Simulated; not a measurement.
Results of a calculation; reference values are marked as such.
Numerical settings for neutral moscovium, [Rn] 5f14 6d10 7s2 7p3. Level of theory: scalar-relativistic Kohn-Sham, r2SCAN, spin-polarised, spherical densities, finite nucleus; open shells are filled with parallel spins first (spin-orbit coupling, left out, can overturn this in heavy ions); meta-GGA in the generalised Kohn-Sham scheme; Fermi nuclear charge, rms radius 6.1 fm (estimated from 0.836 A^(1/3) + 0.57 fm) (a radial shooting solver on a logarithmic mesh with Libxc functionals). The defaults (mesh step 0.008 in ln r, mesh end at 40 bohr or more with all orbitals vanishing there, Anderson mixing 0.5 over 9 steps, residual threshold near 1e-9 with the energy settled to 1e-9 hartree or 1e-11 of itself, here a cap of 52 iterations) give E = -50433.270 hartree and 7p at -5.137 eV in 11 iterations. Run on one thread of a shared host, so times are rough (Arm Neoverse N1): 0.46 s of CPU time, 0.46 s wall, 11 iterations on 2440 mesh points. Changes against that run (0 stands for a change within the tolerance of the run):

| setting | iterations | converged | E (mhartree) | e(7p) (meV) | CPU (s) |
|---|---|---|---|---|---|
| mesh step in ln r 0.005 | 11 | yes | 0 | 0 | 0.72 |
| mesh step in ln r 0.05 | 11 | yes | +11.4 | +0.00749 | 0.1 |
| mesh step in ln r 0.02 | 11 | yes | -0.144 | 0 | 0.2 |
| mesh end (bohr) 12 | 11 | yes | +0.0379 | +3.3 | 0.43 |
| mesh end (bohr) 5 | 11 | yes | +187 | +3.42e+03 | 0.43 |
| residual threshold 1e-13 | 52 | yes | 0 | -0.0257 | 1 |
| residual threshold 0.1 | 11 | yes | 0 | 0 | 0.46 |
| mixing 2.5 | 13 | yes | 0 | -0.0348 | 0.56 |
| linear mixing, mixing 0.5 | 22 | yes | +0.00377 | -0.0208 | 0.79 |
| linear mixing, mixing 0.05 | 52 | no | -140 | -147 | 1.9 |
| mixing history 2 | 15 | yes | +0.00422 | -0.0306 | 0.58 |
| iteration cap 3 | 3 | no | -146 | -307 | 0.17 |

Settings that end as converged yet miss the energy by more than 1 mhartree: mesh step in ln r 0.05 (+0.0114 hartree); mesh end (bohr) 5 (+0.187 hartree). A mesh that ends early acts as a hard wall.
